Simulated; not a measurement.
A geometry optimisation was started from the structure below. [Li(OH)]+ (intended: bonds Li1–O2, O2–H3), all coordinates scaled by 0.88.

```xyz
3

Li    -0.7545    -0.6430    -0.6263
O      0.1067     0.0960     0.0890
H      0.6478     0.5470     0.5373
```
Charge +1, spin multiplicity 2.

Describe the outcome of relaxing it with frozen-core CCSD(T)/def2-TZVP, unrestricted.

After 6 energy evaluations the energy has fallen by 59.4 kcal/mol and the intended bonds are there. The end point (C∞v): saddle of order 2, 170i, 170i cm⁻¹. The lowest imaginary mode moves mainly H3. The symmetry of the start probably held the run here.
Pushed off the saddle, the structure relaxes by a further 0.11 kcal/mol and now the bonds are those of the previous point (now against before: sorted bond angles differing by up to 27°). The end point (Cs): minimum.

Final geometry:
```xyz
3

Li    -1.0322    -0.8160    -0.8514
O      0.2664     0.0869     0.2092
H      0.6734     0.8924     0.5860
```

At the end point <S²> of the reference = 0.76. Frozen core orbitals: 1, fewer than the noble-gas cores hold. Bonds are judged by distance (1.2 times the sum of covalent radii, 1.32 for bridging hydrogen, 1.5 where pieces are held stiffly; atoms across a flat four-ring of two O, N, S or halogen bridges, and doubly bridged s-block atoms, are not joined).
